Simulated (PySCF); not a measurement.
Compound: C8H5N3.
SMILES: `C=C(C#N)C/C(C#N)=C\C#N`

Level: B3LYP/def2-SVPD in PySCF, non-relativistic, on one gas-phase PBE0-D3(BJ)/def2-SVP geometry that isn't relaxed in the solvent. The solvent is an IEF-PCM continuum (Bondi radii, 1.10 Å for H, scaled by 1.2), and excitations are vertical TDDFT with non-equilibrium linear response and a frozen core. The model holds no explicit solvent molecules, cavitation or dispersion.

Gas-phase singlets (H = HOMO, L = LUMO):

| state | E (eV) | λ (nm) | f | leading configurations |
| --- | --- | --- | --- | --- |
| S1 | 4.380 | 283 | 0.017 | H→L 95% |
| S2 | 5.112 | 243 | 0.335 | H-1→L 86% |
| S3 | 5.419 | 229 | 0.000 | H-3→L 96% |
| S4 | 5.647 | 220 | 0.005 | H-2→L 80%, H-4→L 14% |
| S5 | 5.720 | 217 | 0.001 | H-4→L 83%, H-2→L 13% |

Q: How does the list change in chloroform (ε = 4.711)?

A: 
```
state  E (eV)  λ (nm)      f             leading configurations  change by rank (eV)
   S1   4.313     287  0.029                            H→L 97%               -0.067
   S2   5.044     246  0.501                          H-1→L 92%               -0.068
   S3   5.543     224  0.000                          H-3→L 96%               +0.124
   S4   5.815     213  0.066   H-1→L+1 65%, H-4→L 19%, H-2→L 9%               +0.168
   S5   5.820     213  0.017  H-4→L 42%, H-1→L+1 29%, H-2→L 26%               +0.100
```

Q: The ground-state energy changes by -0.443 eV from gas to chloroform. By how much does the total energy of gas-phase S1 change?

A: E(S1) = E(S0) + excitation energy, so it changes by -0.443 − 0.067 = -0.510 eV: it is lowered more than the ground state, which is what a red shift means. This is the vertical state, with the slow part of the continuum still set for S0.

Q: How do the frontier levels move from gas to chloroform?

A: 
```
orbital  gas (eV)  solvent (eV)  change (eV)
 LUMO+2     -0.57         -0.35        +0.22
 LUMO+1     -2.18         -1.86        +0.32
   LUMO     -3.43         -3.17        +0.26
   HOMO     -8.52         -8.21        +0.31
 HOMO-1     -8.62         -8.40        +0.22
 HOMO-2     -9.91         -9.85        +0.06
 HOMO-3    -10.11         -9.98        +0.13
```

The HOMO–LUMO gap goes from 5.09 to 5.04 eV.

The values belong to the conformer `[CH2:1]=[C:2]([C:3]#[N:4])[CH2:5]/[C:6]([C:7]#[N:8])=[CH:9]\[C:10]#[N:11]`: C1–C2–C5–C6 115°, C2–C5–C6–C7 -66°.

Of two timed runs behind this (TDDFT B3LYP/def2-SVPD; inputs of 16 atoms), the shorter needed 43 s of wall time and the longer 55 s, on one thread of AMD EPYC 7R13. The hosts were shared with other jobs.
